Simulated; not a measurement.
Am+, 94 electrons, occupied as [Rn] 5f7 6d0.5 7s0.5 (fractional occupations, a model configuration). All-electron calculation, scalar-relativistic Kohn-Sham, PBE, spin-unpolarised, spherical densities, point nucleus. Program: a radial shooting solver on a logarithmic mesh with Libxc functionals.

Radial electron density D(r) = 4 pi r^2 rho(r):

| r (bohr) | D(r) (e/bohr) |
|---|---|
| 0.001003 | 26.66 |
| 0.001371 | 38.88 |
| 0.001888 | 55.69 |
| 0.0026 | 76.79 |
| 0.00358 | 100.5 |
| 0.004931 | 122.7 |
| 0.006736 | 136.6 |
| 0.009276 | 137.3 |
| 0.01277 | 126.7 |
| 0.01759 | 121.8 |
| 0.02423 | 142.8 |
| 0.03336 | 179.4 |
| 0.04558 | 184.7 |
| 0.06277 | 154.3 |
| 0.08644 | 160.6 |
| 0.119 | 181.5 |
| 0.1639 | 131.8 |
| 0.224 | 119.2 |
| 0.3084 | 127.7 |
| 0.4247 | 67.96 |
| 0.5849 | 44.23 |
| 0.8055 | 34.70 |
| 1.1 | 19.10 |
| 1.515 | 11.19 |
| 2.087 | 4.941 |
| 2.874 | 1.389 |
| 3.958 | 0.3717 |
| 5.407 | 0.09471 |
| 7.446 | 0.01132 |
| 10.25 | 0.0004041 |

D(r) has 4 maxima, at r = 0.00803, 0.0404, 0.113, 0.278 bohr, and minima at 0.0164, 0.0713, 0.199 bohr, inside which lie 1.83, 10.80, 30.13 electrons.

Time and hardware: the calculation behind this took 0.23 s on one thread (processor not recorded).
